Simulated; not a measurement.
Consider the formal exchange of groups at the In–C bond: `C[O][In]([CH3])[CH](C)C` + `CC(C)(C)N` → `C[O][In]([CH3])[NH2]` + `CC(C)C(C)(C)C`.

Calculated with an electronic-structure code (gas phase, PBE0-D4/def2-TZVP geometries, no zero-point term in ΔE). CCSD(T)/CBS is the MP2 limit (def2-TZVPP, def2-QZVPP) plus CCSD(T) − MP2 in def2-TZVPP, frozen cores. DFT in def2-TZVPP. B3LYP here is the variant with VWN-RPA as its local correlation; programs differ in this. HSE06 is defined as in plane-wave codes. Elements past krypton have def2 core potentials. For In outer-core shells are correlated without core-valence functions, which leaves a few kJ/mol of doubt a bond. Each species was taken in one conformer, which may not be the lowest.

`C[O][In]([CH3])[CH](C)C`:

```xyz
20

C    -2.703    0.838    0.788
O    -1.635    0.091    0.297
In    0.283    0.699    0.267
C     0.489    2.665    1.099
C     1.341   -0.962   -0.628
C     0.818   -1.192   -2.040
C     1.159   -2.203    0.236
H    -3.453    1.011    0.003
H    -3.208    0.306    1.606
H    -2.413    1.827    1.179
H     1.528    2.993    1.100
H    -0.108    3.367    0.514
H     0.111    2.664    2.123
H     2.403   -0.704   -0.672
H     1.305   -2.066   -2.492
H    -0.258   -1.384   -2.040
H     1.004   -0.341   -2.702
H     0.101   -2.449    0.361
H     1.594   -2.089    1.233
H     1.643   -3.071   -0.231
```

`CC(C)(C)N`:

Z-matrix (Å, degrees):
```
C
C 1 1.523
H 1 1.092 2 111.0
H 1 1.092 2 110.3 3 -120.7
H 1 1.094 2 110.8 3 119.7
C 2 1.523 1 110.0 3 61.6
C 2 1.530 1 109.8 3 -59.2
N 2 1.464 1 107.4 3 178.2
H 6 1.092 2 110.3 1 59.1
H 6 1.094 2 110.8 1 178.8
H 6 1.092 2 111.0 1 -61.6
H 7 1.094 2 110.6 1 -179.3
H 7 1.094 2 111.7 1 60.5
H 7 1.094 2 110.6 1 -59.7
H 8 1.014 2 110.0 1 179.4
H 8 1.014 2 110.0 1 62.3
```

`C[O][In]([CH3])[NH2]`:

Cartesian coordinates in Å:
```
C -0.106 2.361 0.271
O -0.606 1.286 -0.468
In -0.028 -0.595 -0.123
C -0.844 -2.108 -1.374
N 1.397 -0.613 1.304
H 0.990 2.444 0.222
H -0.384 2.315 1.335
H -0.519 3.296 -0.128
H -1.499 -1.643 -2.109
H -1.414 -2.822 -0.780
H -0.042 -2.640 -1.887
H 1.600 -1.461 1.810
H 1.455 0.179 1.927
```

`CC(C)C(C)(C)C`:

```xyz
23

C    -1.621    1.222   -0.169
C    -0.255    0.705   -0.605
C     0.768    1.828   -0.470
C     0.168   -0.614    0.094
C     1.498   -1.098   -0.483
C    -0.877   -1.696   -0.176
C     0.319   -0.441    1.604
H    -2.417    0.493   -0.328
H    -1.624    1.501    0.889
H    -1.882    2.118   -0.738
H    -0.327    0.457   -1.674
H     1.751    1.548   -0.849
H     0.883    2.140    0.572
H     0.438    2.704   -1.033
H     1.746   -2.086   -0.085
H     1.448   -1.180   -1.573
H     2.323   -0.429   -0.231
H    -1.059   -1.810   -1.249
H    -0.531   -2.660    0.207
H    -1.831   -1.477    0.307
H     1.086    0.296    1.853
H    -0.617   -0.130    2.073
H     0.615   -1.389    2.062
```

```
             level  ΔE (kJ/mol)  difference from CCSD(T)/CBS
       LDA (SPW92)        -56.3                          6.6
            PBE-D4        -50.0                         12.9
           BLYP-D4        -51.2                         11.7
         r2SCAN-D4        -55.4                          7.5
            B97M-V        -60.5                          2.4
           PBE0-D4        -54.8                          8.1
          B3LYP-D4        -54.3                          8.6
        r2SCANh-D4        -56.4                          6.5
        r2SCAN0-D4        -58.2                          4.7
          HSE06-D4        -53.9                          9.0
          BHLYP-D4        -58.3                          4.6
      CAM-B3LYP-D4        -59.9                          3.0
           ωB97X-V        -61.8                          1.1
           ωB97M-V        -61.6                          1.3
            B2PLYP        -55.1                          7.8
          PBE-QIDH        -59.9                          3.0
            revPBE        -38.3                         24.6
              BLYP        -40.8                         22.1
            r2SCAN        -53.5                          9.4
             B3LYP        -46.8                         16.1
           r2SCANh        -54.6                          8.3
           r2SCAN0        -56.2                          6.7
             HSE06        -49.7                         13.2
             BHLYP        -54.4                          8.5
         CAM-B3LYP        -55.4                          7.5
           LC-ωPBE        -60.5                          2.4
RPA@PBE/def2-TZVPP        -56.5                          6.4
       HF/def2-SVP        -45.0                         17.9
      MP2/def2-SVP        -60.7                          2.2
     CCSD/def2-SVP        -53.8                          9.1
  CCSD(T)/def2-SVP        -54.3                          8.6
    MP2/def2-TZVPP        -64.0                         -1.1
SCS-MP2/def2-TZVPP        -61.5                          1.4
   CCSD/def2-TZVPP        -60.2                          2.7
     HF/def2-QZVPP        -55.9                          7.0
    MP2/def2-QZVPP        -65.3                         -2.4
SCS-MP2/def2-QZVPP        -62.7                          0.2
      HF/CBS(def2)        -56.0                          6.9
     MP2/CBS(def2)        -66.0                         -3.1
    CCSD/CBS(def2)        -62.2                          0.7
       CCSD(T)/CBS        -62.9                            0
```

Largest T1 diagnostic among the species: 0.015.

From BLYP to BHLYP (50 % exact exchange), in def2-TZVPP and without D4, ΔE moves by −13.6 kJ/mol. The D4 term adds −7.6 kJ/mol with B3LYP and −4.6 kJ/mol with PBE0; it sums over pairs of atoms, weighted by their polarisabilities, and B3LYP, whose exchange is more repulsive, gets the larger term.

CCSD(T)/CBS has its own doubt, a few kJ/mol and more with outer-core shells, so smaller differences from it don't rank the levels.

Wall times of runs on species here (13 to 23 atoms): BLYP-D4/def2-TZVPP single point (4 runs), 2.3 to 5.5 s each on 2 to 4 threads, plus one NVIDIA H100 GPU for 3 of the runs; HSE06-D4/def2-TZVPP single point (2 runs), 2.6 to 7 s each on 3 to 4 threads, plus one NVIDIA H100 GPU for one of the runs; CAM-B3LYP-D4/def2-TZVPP single point (4 runs), 2.6 to 7 s each on 2 to 4 threads, plus one NVIDIA H100 GPU for 3 of the runs; B97M-V/def2-TZVPP single point (4 runs), 3.9 to 14 s each on 2 to 4 threads, plus one NVIDIA H100 GPU for 3 of the runs; CCSD(T)/def2-SVP single point (4 runs), 2.3 to 12 s each on 2 to 4 threads, plus one NVIDIA H100 GPU for 3 of the runs; PBE0-D4/def2-TZVP vibrational analysis (2 runs), 2.6 to 5.1 min each on 2 to 4 threads, plus one NVIDIA H100 GPU for one of the runs. The processor was AMD EPYC 7R13 (where recorded). Some hosts and some GPUs were shared, and the program was a development build.
